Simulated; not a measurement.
Computed with an electronic-structure code on PBE0-D4/def2-TZVP structures; ΔE is electronic, products minus reactants. CCSD(T)/CBS is the MP2 limit (def2-TZVPP, def2-QZVPP) plus CCSD(T) − MP2 in def2-TZVPP, frozen cores. This one scheme is used for every species. Functionals use def2-TZVPP. B3LYP here is the variant with VWN-RPA as its local correlation; programs differ in this. HSE06 is defined as in plane-wave codes. For Se outer-core shells are correlated without core-valence functions, which leaves a few kJ/mol of doubt a bond. Scalar relativity is left out up to krypton. One conformer a species, not always the lowest.

Consider the formal exchange of groups at the Si–B bond: `SB[SiH2][SeH]` + CH₃SH → `SC[SiH2][SeH]` + `BS`.

`SB[SiH2][SeH]`:

Cartesian coordinates in Å:
```
S -1.254 1.254 1.056
B -0.662 -0.384 0.797
Si 0.878 -0.649 -0.464
Se 1.593 1.289 -1.450
H -2.255 0.995 1.920
H -1.176 -1.300 1.363
H 0.531 -1.669 -1.493
H 2.078 -1.134 0.272
H 0.266 1.597 -2.001
```

CH₃SH:

```xyz
6

C     0.316   -0.351   -0.137
S    -0.177    1.187    0.673
H    -0.201   -1.210    0.288
H     1.384   -0.462    0.049
H     0.153   -0.305   -1.213
H    -1.476    1.141    0.339
```

`SC[SiH2][SeH]`:

Cartesian coordinates in Å:
```
S -0.292 -1.221 1.608
C -0.390 0.371 0.759
Si 0.752 0.405 -0.733
Se 0.508 -1.412 -2.082
H -0.869 -0.833 2.758
H -0.058 1.176 1.421
H -1.415 0.585 0.445
H 0.485 1.664 -1.476
H 2.169 0.352 -0.301
H -0.890 -1.087 -2.398
```

`BS`:

Z-matrix (Å, degrees):
```
B
S 1 1.765
H 1 1.192 2 115.8
H 1 1.190 2 121.4 3 -180.0
H 2 1.344 1 99.2 3 180.0
```

```tsv
level	ΔE (kJ/mol)	difference from CCSD(T)/CBS
LDA (SPW92)	3.8	8.2
PBE-D4	5.5	9.9
revPBE-D4	4.1	8.5
BLYP-D4	-0.6	3.8
r2SCAN-D4	0.3	4.7
B97M-V	3.4	7.8
PBE0-D4	2.5	6.9
B3LYP-D4	-2.2	2.2
r2SCANh-D4	-0.5	3.9
r2SCAN0-D4	-1.6	2.8
HSE06-D4	2.6	7.0
BHLYP-D4	-5.6	-1.2
ωB97X-V	-3.6	0.8
ωB97M-V	-7.7	-3.3
PBE-QIDH	-3.0	1.4
PBE	6.6	11.0
revPBE	7.7	12.1
BLYP	1.9	6.3
r2SCAN	0.6	5.0
r2SCANh	-0.1	4.3
HSE06	3.4	7.8
BHLYP	-4.5	-0.1
CAM-B3LYP	-4.0	0.4
LC-ωPBE	-1.1	3.3
RPA@PBE/def2-TZVPP	-4.4	0.0
HF/def2-SVP	-5.6	-1.2
MP2/def2-SVP	-3.9	0.5
CCSD/def2-SVP	0.7	5.1
CCSD(T)/def2-SVP	1.6	6.0
HF/def2-TZVPP	-8.2	-3.8
MP2/def2-TZVPP	-9.9	-5.5
SCS-MP2/def2-TZVPP	-9.3	-4.9
CCSD/def2-TZVPP	-4.7	-0.3
CCSD(T)/def2-TZVPP	-4.0	0.4
HF/def2-QZVPP	-8.8	-4.4
MP2/def2-QZVPP	-10.4	-6.0
SCS-MP2/def2-QZVPP	-9.6	-5.2
HF/CBS(def2)	-8.9	-4.5
MP2/CBS(def2)	-10.4	-6.0
CCSD/CBS(def2)	-5.1	-0.7
CCSD(T)/CBS	-4.4	0
```

Largest T1 diagnostic among the species: 0.015.

Leaving LDA and LC-ωPBE aside and taking each functional with its dispersion term where it has one, the values spread over 13.1 kJ/mol, from ωB97M-V to PBE-D4. From PBE to PBE0 (25 % exact exchange), in def2-TZVPP and without D4, ΔE moves by −3.2 kJ/mol.

CCSD(T)/CBS has its own doubt, a few kJ/mol and more with outer-core shells, so smaller differences from it don't rank the levels.

Wall-clock times of runs on species here (5 to 10 atoms): revPBE-D4/def2-TZVPP single point (4 runs), 0.3 to 2.4 s each; BHLYP-D4/def2-TZVPP single point (4 runs), 0.4 to 4.2 s each; r2SCAN-D4/def2-TZVPP single point (4 runs), 0.65 to 6.5 s each; B97M-V/def2-TZVPP single point (4 runs), 0.9 to 11 s each; CCSD(T)/def2-QZVPP single point (2 runs), 12 to 14 s each; PBE0-D4/def2-TZVP vibrational analysis (4 runs), 7.5 s to 3.1 min each. They ran on 2 to 4 threads of various AMD EPYC, Arm Neoverse and Intel Xeon processors (where recorded). Some hosts were shared, and the program was a development build.
